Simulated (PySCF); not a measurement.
Two species compared at the same levels of theory.

First species: C3H8O2Si.
InChI=1S/C3H8O2Si/c1-2-4-6-5-3-1/h1-3,6H2

Second species: C2H7BOSi.
SMILES: `C(=C\O[SiH3])/B`

Levels: B3LYP/def2-SVPD for dipole moment, HOMO energy, LUMO energy, HOMO–LUMO gap, static isotropic polarisability and electronic spatial extent ⟨r²⟩ about the centre of nuclear charge; TDDFT B3LYP/def2-SVPD for lowest singlet excitation; TDA B3LYP/def2-SVPD for lowest triplet excitation (Tamm–Dancoff); ΔSCF B3LYP/def2-SVPD for vertical ionisation energy; PBE0-D3(BJ)/def2-SVP for rotational constant A and rotational constant C. Geometries: PBE0-D3(BJ)/def2-SVP. Each structure is a single optimised conformer of the isolated species, non-relativistic unless stated. Electronic properties by PySCF.

The conformers computed, where there is a choice (atom-mapped SMILES and torsion angles):
- `[BH2:1]/[CH:2]=[CH:3]/[O:4][SiH3:5]`: C2–C3–O4–Si5 180°

Values for the first species:

- Dipole moment: 1.90 D
- HOMO energy: -7.78 eV
- LUMO energy: 0.25 eV
- HOMO–LUMO gap: 8.03 eV
- Lowest singlet excitation: 7.04 eV
- Lowest triplet excitation (Tamm–Dancoff): 6.74 eV
- Static isotropic polarisability: 66.0 au
- Vertical ionisation energy: 9.91 eV
- Electronic spatial extent ⟨r²⟩ about the centre of nuclear charge: 644 bohr²
- Rotational constant A: 4.217 GHz
- Rotational constant C: 2.056 GHz

(1) Estimate the same properties for the second species, and the change in each.

Answers

(1) 
```tsv
property	first	second	second less first
dipole moment	1.90 D	3.14 D	+1.24 D
HOMO energy	-7.78 eV	-7.28 eV	+0.50 eV
LUMO energy	0.25 eV	-1.77 eV	-2.02 eV
HOMO–LUMO gap	8.03 eV	5.51 eV	-2.52 eV
lowest singlet excitation	7.04 eV	5.36 eV	-1.68 eV
lowest triplet excitation (Tamm–Dancoff)	6.74 eV	3.47 eV	-3.27 eV
static isotropic polarisability	66.0 au	77.4 au	+11.4 au
vertical ionisation energy	9.91 eV	9.50 eV	-0.41 eV
electronic spatial extent ⟨r²⟩ about the centre of nuclear charge	644 bohr²	806 bohr²	+162 bohr²
rotational constant A	4.217 GHz	22.564 GHz	+18.347 GHz
rotational constant C	2.056 GHz	1.467 GHz	-0.589 GHz
```

On the first: No computed singlet falls in the visible range (750 to 380 nm, 1.65 to 3.26 eV); S1 lies 3.78 eV above its blue end. The dipole equals about 6.3 × 10⁻³⁰ C·m (1 D = 3.33564 × 10⁻³⁰ C·m).

On the second: The principal polarisabilities are 55.1, 65.7 and 111.3 au; their mean is the isotropic value. A dipole of 3.14 D is allowed in Cs, and pure rotational transitions are dipole-allowed.

Wall times with 12 to 14 atoms in the input: PBE0-D3(BJ)/def2-SVP geometry optimisation (2 runs), 37 to 54 s each; TDDFT B3LYP/def2-SVPD (2 runs), 70 to 78 s each. They ran on one thread of AMD EPYC 9R45 or Arm Neoverse N1. The times give a sense of scale, and aren't a controlled comparison. The hosts were shared, so the times are rough.
